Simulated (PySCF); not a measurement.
Cartesian coordinates in Å; atom numbers follow the order of the lines, from 1:
```xyz
15

O     2.0143    1.1214   -0.5091
S     1.0168    0.6532    0.4486
O     1.1565    0.9198    1.8774
C    -0.6387    1.1767   -0.1024
C    -1.2279   -0.0409   -0.7970
C    -0.7699   -1.2658    0.0032
C     0.7328   -1.1269    0.1879
H    -1.1858    1.4542    0.8094
H    -0.4960    2.0577   -0.7413
H    -2.3239    0.0229   -0.8617
H    -0.8411   -0.1049   -1.8274
H    -1.0290   -2.2080   -0.5013
H    -1.2666   -1.2724    0.9873
H     1.1491   -1.6466    1.0602
H     1.2996   -1.3897   -0.7163
```

Geometry: PBE0-D3(BJ)/def2-SVP; GIAO shifts from PySCF 2.14, gas phase, non-relativistic, averaged over equivalent atoms.

At mPW1PW91/pcSseg-1 (166 basis functions, 31 s wall time on 1 thread of an Arm Neoverse N1, shared host):
| atoms | δ (ppm) |
| --- | --- |
| O1/O3 | 246.2 |
| S2 | 347.9 |
| C4/C7 | 59.4 |
| C5/C6 | 26.2 |
| H8/H9/H14/H15 | 2.73 |
| H10/H11/H12/H13 | 1.91 |

Scale: ¹⁷O (σref 333.30) vs H2O; ³³S (σref 492.68) against CS2; ¹³C (σref 183.54), ¹H (σref 31.32) vs TMS (reference shieldings calculated alike).

Question: Estimate the result of repeating the calculation with PBE0/pcSseg-1.

Answer: 
| atoms | δ at PBE0/pcSseg-1 | change |
| --- | --- | --- |
| O1/O3 | 247.6 | +1.4 |
| S2 | 346.9 | -1.0 |
| C4/C7 | 59.2 | -0.2 |
| C5/C6 | 26.1 | -0.1 |
| H8/H9/H14/H15 | 2.73 | +0.00 |
| H10/H11/H12/H13 | 1.92 | +0.01 |

Scale: H2O for ¹⁷O (334.56 ppm); ³³S (495.66 ppm) against CS2; TMS for ¹³C (184.41 ppm), ¹H (31.27 ppm) (reference shieldings calculated alike).

The largest change is at O1/O3 (S=O oxygen). Cost: 166 basis functions, 33 s wall time on 1 thread of an Arm Neoverse N1, shared host.

Experimental scales use liquid or dissolved standards, which lie at an offset from isolated H2O (liquid H2O: subtract about 36 ppm).
